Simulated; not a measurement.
Values are calculated unless marked as measured or tabulated.
All-electron atom: U25+ in [Kr] 4d10 4f14 5s2 5p5.

Code: a radial shooting solver on a logarithmic mesh with Libxc functionals. Model: Dirac Kohn-Sham, relativistic LDA (MacDonald-Vosko exchange, VWN5 correlation), spin-unpolarised, spherical densities, finite nucleus; open shells fill j = l - 1/2 first; Fermi nuclear charge, rms radius 5.8571 fm.

Energy parts (eV):
total: -754830.86
kinetic: 919895.78
electron-nucleus: -1903048.14
Hartree: 238429.22
exchange-correlation: -10107.72

Orbitals (lengths in bohr, moments of r in powers of bohr; r(90%) holds 90 % of the orbital's charge):
orbital	occ.	eigenvalue (eV)	<r^4>	r(90%)	small-component weight
1s1/2	2	-115378.1	2.001e-07	0.0254	1.26e-01
2s1/2	2	-22086.97	0.00002709	0.0899	2.98e-02
2p1/2	2	-21352.57	0.00001546	0.0778	2.99e-02
2p3/2	4	-17584.90	0.00002900	0.0913	2.54e-02
3s1/2	2	-6040.265	0.0009583	0.218	1.03e-02
3p1/2	2	-5700.935	0.0008099	0.210	1.02e-02
3p3/2	4	-4829.840	0.001280	0.235	8.87e-03
3d3/2	4	-4284.279	0.0008062	0.210	8.78e-03
3d5/2	6	-4105.961	0.0009197	0.217	8.44e-03
4s1/2	2	-1983.947	0.01907	0.458	3.76e-03
4p1/2	2	-1829.525	0.01927	0.460	3.67e-03
4p3/2	4	-1598.956	0.02897	0.509	3.15e-03
4d3/2	4	-1350.112	0.02971	0.515	2.96e-03
4d5/2	6	-1306.961	0.03319	0.529	2.83e-03
4f5/2	6	-978.3568	0.03258	0.529	2.51e-03
4f7/2	8	-966.8098	0.03427	0.536	2.46e-03
5s1/2	2	-866.2336	0.2691	0.883	1.39e-03
5p1/2	2	-801.8892	0.3009	0.909	1.32e-03
5p3/2	3	-734.9299	0.4150	0.984	1.18e-03
5d3/2	0	-633.9703	0.5226	1.05	1.06e-03
5d5/2	0	-621.7498	0.5654	1.07	1.03e-03
6s1/2	0	-488.0379	2.174	1.48	6.97e-04

The highest occupied level is 5p3/2 at -734.93 eV. For comparison, the ionisation energy in NIST's Atomic Spectra Database is 770 eV (theoretical). In exact Kohn-Sham theory the highest level is minus the ionisation energy; the functional's error, spin-orbit coupling or QED terms that a run lacks, the filling of open shells and the uncertainty of a tabulated value can all part the two. Summed over all electrons, <r^2> = 8.364 bohr^2, which gives a Langevin (diamagnetic) susceptibility term of -6.62 x 10^-6 cm^3/mol. The density falls to 0.001 e/bohr^3 at r = 1.54 bohr. The electron density at the nucleus is 6.027e+06 e/bohr^3.

Beside tabulated values, note that spin-unpolarised runs miss the spin-polarisation part of the exchange energy of open shells.

Cost: the run behind this took 0.16 s of wall time on one thread (processor not recorded).
